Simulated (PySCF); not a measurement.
C$_{4}$H$_{11}$B, singlet, geometry from GFN2-xTB; B3LYP/6-31G, IEF-PCM(water) (PySCF).

This input is right and runs as meant.

Input for PySCF:
```python
from pyscf import gto, scf, dft, solvent

mol = gto.M(
    atom='''
B     0.22984592    0.25899083    0.43958550
C     0.11608712   -1.07803144    1.26645339
H     0.60691449   -1.90163986    0.74987599
H    -0.92713307   -1.37627262    1.36616552
H     0.53647445   -1.01739806    2.26741404
C     0.86605788    1.53977532    1.10792803
H     1.90171692    1.34488984    1.38564142
H     0.35572384    1.78831630    2.03771704
H     0.85737876    2.42607652    0.47778857
C    -0.28713302    0.34940450   -1.05358320
C    -0.85522250   -0.92334043   -1.68229623
H     0.52680534    0.71709366   -1.68714925
H    -1.05135849    1.13248352   -1.10491062
H    -1.70513314   -1.28821078   -1.11028757
H    -0.10194930   -1.70747384   -1.70821140
H    -1.18740626   -0.73966672   -2.70298311
''',
    basis='6-31g',
    verbose=4,
)

mf = dft.RKS(mol)
mf.xc = 'b3lyp'
mf = mf.PCM()
mf.with_solvent.method = 'IEF-PCM'
mf.with_solvent.eps = 78.3553
mf.kernel()
```

It converges to -183.88219 Eh.

Edit:
```diff
 mf.with_solvent.method = 'IEF-PCM'
-mf.with_solvent.eps = 78.3553
+mf.with_solvent.eps = 1.78
 mf.kernel()
```

Question: What does the program do after this edit?

Answer: The optical dielectric constant of water was typed for the static one. The run ends without an error, but with the wrong result: -183.88154 Eh against -183.88219 Eh for the correct input (0.404 kcal/mol).

Edit:
```diff
 mf = mf.PCM()
-mf.with_solvent.method = 'IEF-PCM'
+mf.with_solvent.method = 'IEFPCM-SMD'
 mf.with_solvent.eps = 78.3553
```

Question: Predict the outcome of the edited job.

Answer: The model's name is misspelt. The program stops before any SCF cycle: `RuntimeError: Unknown implicit solvent model: IEFPCM-SMD`.
